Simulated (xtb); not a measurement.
IPb, charge +1, singlet, from a rough starting geometry (GFN-xTB shapes and energies of metal compounds can be far from the true ones).

Input for xtb:
```
$ xtb mol.xyz --gfn 2 --chrg 1 --opt vtight --json

# file mol.xyz
2

Pb    -0.83400410    -0.64514353    -0.71212692
I      0.90415609     0.65522133     0.74707498
```

Question: What does this run give for the total energy at the end of the optimisation, HOMO-LUMO gap?

Answer: 
| Item | Value |
|---|---|
| total energy at the end of the optimisation | -5.7516 Eh |
| HOMO-LUMO gap | 3.07 eV |
